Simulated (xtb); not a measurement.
xtb input:

```bash
xtb mol.xyz --gfn 1 --sp --chrg 1 --uhf 0
```
mol.xyz:
```
3

Br    -0.00000000    -0.00000000    -1.76654860
B      0.00000000     0.00000000     0.00000000
Br     0.00000000     0.00000000     1.76654860
```

### Question
What final total energy does it print?

### Answer
-8.67036 Eh (GFN1-xTB).
